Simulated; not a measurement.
Charge is removed step by step from the 4p (averaged over the sub-levels emptied) level of Ac, starting from [Rn] 6d1 7s2. Code: a radial shooting solver on a logarithmic mesh with Libxc functionals. Model: Dirac Kohn-Sham, PBE, spin-unpolarised, spherical densities, point nucleus; open shells are shared between the two j in proportion to 2j + 1. At the starting occupation the eigenvalue is -946.84 eV. Estimate the energy to remove one whole electron from this level, the eigenvalue at the end, and how far E(n) bends from a straight line.

Answer. Delta-SCF 964.69 eV; final eigenvalue -982.93 eV; the deviation from the straight line is -4.513 eV at 0.5 electron removed, the largest on the grid computed. Slater's transition state (half an electron removed) gives 964.59 eV. Integrating minus the eigenvalue over the occupation (Janak's theorem) gives 964.69 eV. The mean slope of the eigenvalue, de/dn, is 36.1 eV per electron.

Timing: 11 timed runs behind this needed 0.2 to 0.22 s of wall time each (median 0.21 s), on one thread (processor not recorded).
